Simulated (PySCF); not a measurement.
## Ac⁶²⁺: fine-structure interval

Ac⁶²⁺ [Ar] 3d9 [3d3/2^4 3d5/2^5, M_J = 5/2] → Ac⁶²⁺ [Ar] 3d9 [3d3/2^3 3d5/2^6, M_J = 3/2], as a difference of total energies. Calculation: PySCF 2.14, in an uncontracted even-tempered set (15 s from 20 bohr⁻², ratio 2.8; 13 p from 26 bohr⁻², ratio 2.8; 8 d from 26 bohr⁻², ratio 2.8; 3 f from 93 bohr⁻², ratio 3); the two-component X2C-1e Hamiltonian. Correlated levels: [Ne] frozen; the 72 highest virtual spinors dropped. "Screened" scales the spin-orbit matrix elements by Boettger's factors to mimic the two-electron term; Breit and QED terms are absent.

```json
{"method": "GHF (screened spin-orbit)", "fine-structure interval (cm⁻¹)": "1333600"}
{"method": "GMP2 (screened spin-orbit)", "fine-structure interval (cm⁻¹)": "1332800"}
{"method": "GHF (bare spin-orbit)", "fine-structure interval (cm⁻¹)": "1505100"}
```
